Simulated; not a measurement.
Geometry optimisation, RKS PBE0/def2-SVP.

The input (input.yaml):

```yaml
crystal:
  periodic: [false, false, false]
  atoms:
    - { symbol: C, position_ang: [-1.2215, 1.1827, 0.1422] }
    - { symbol: Si, position_ang: [-0.0059, -0.0244, 0.5043] }
    - { symbol: "N", position_ang: [1.4474, 0.559, 1.0363] }
    - { symbol: C, position_ang: [0.0558, -1.6721, -0.2641] }
    - { symbol: "N", position_ang: [0.6426, -0.6138, -0.9715] }
    - { symbol: H, position_ang: [-1.5225, 1.8378, 1.0133] }
    - { symbol: H, position_ang: [-0.9167, 1.9319, -0.6401] }
    - { symbol: H, position_ang: [-2.161, 0.7859, -0.2287] }
    - { symbol: H, position_ang: [2.0511, -0.2288, 1.3542] }
    - { symbol: H, position_ang: [1.9574, 0.9122, 0.2439] }
    - { symbol: H, position_ang: [-0.9715, -2.0365, -0.6326] }
    - { symbol: H, position_ang: [1.59236, -1.01072, -1.11984] }
    - { symbol: H, position_ang: [0.0339, -0.242, -1.7534] }
basis:
  gaussian: { orbitals: def2-SVP }
hamiltonian:
  xc: pbe0
relax:
  f_tol: 0.02
  max_steps: 50
```

Command:

```bash
$ dft run input.yaml --threads 2 --pin off --max-ram 3072MiB --backend cpu --events-out ev --progress --plain --runs-dir out
```

Q: Where does it end, and by what steps?

A: The run converged. After 16 steps the energy has fallen by 2.579 eV; H10 moved furthest, 1.38 Å.

```json
{"step": "0", "energy less start (eV)": "0.0000", "largest force component (eV/Å)": "6.547", "accepted": "yes"}
{"step": "1", "energy less start (eV)": "-1.5645", "largest force component (eV/Å)": "2.656", "accepted": "yes"}
{"step": "2", "energy less start (eV)": "-2.1272", "largest force component (eV/Å)": "0.551", "accepted": "yes"}
{"step": "3", "energy less start (eV)": "-2.2637", "largest force component (eV/Å)": "0.567", "accepted": "yes"}
{"step": "4", "energy less start (eV)": "-2.3478", "largest force component (eV/Å)": "0.621", "accepted": "yes"}
{"step": "5", "energy less start (eV)": "-2.4357", "largest force component (eV/Å)": "0.384", "accepted": "yes"}
{"step": "6", "energy less start (eV)": "-2.5051", "largest force component (eV/Å)": "0.487", "accepted": "yes"}
{"step": "7", "energy less start (eV)": "-2.5173", "largest force component (eV/Å)": "1.494", "accepted": "yes"}
{"step": "8", "energy less start (eV)": "-2.5511", "largest force component (eV/Å)": "0.459", "accepted": "yes"}
{"step": "9", "energy less start (eV)": "-2.5570", "largest force component (eV/Å)": "0.834", "accepted": "yes"}
{"step": "10", "energy less start (eV)": "-2.5547", "largest force component (eV/Å)": "0.505", "accepted": "no"}
{"step": "11", "energy less start (eV)": "-2.5761", "largest force component (eV/Å)": "0.144", "accepted": "yes"}
{"step": "12", "energy less start (eV)": "-2.5748", "largest force component (eV/Å)": "0.185", "accepted": "no"}
{"step": "13", "energy less start (eV)": "-2.5781", "largest force component (eV/Å)": "0.041", "accepted": "yes"}
{"step": "14", "energy less start (eV)": "-2.5786", "largest force component (eV/Å)": "0.028", "accepted": "yes"}
{"step": "15", "energy less start (eV)": "-2.5788", "largest force component (eV/Å)": "0.038", "accepted": "yes"}
{"step": "16", "energy less start (eV)": "-2.5790", "largest force component (eV/Å)": "0.013", "accepted": "yes"}
```

```xyz
13
Properties=species:S:1:pos:R:3
C -1.031 1.401 0.068
Si 0.137 -0.054 0.301
N 1.456 0.559 1.198
C 0.040 -1.696 -0.187
N 0.271 -0.905 -1.444
H -1.507 1.665 1.026
H -0.513 2.300 -0.304
H -1.832 1.144 -0.641
H 2.199 -0.055 1.509
H 1.604 1.533 1.430
H -0.511 -2.634 -0.203
H 1.150 -1.075 -1.936
H -0.483 -0.802 -2.135
```

Whether the end is a true minimum wasn't checked by a vibrational analysis.

The run took 30 s on 2 threads of Intel(R) Xeon(R) 6975P-C (Granite Rapids) (shared host), peak memory 0.27 GiB.
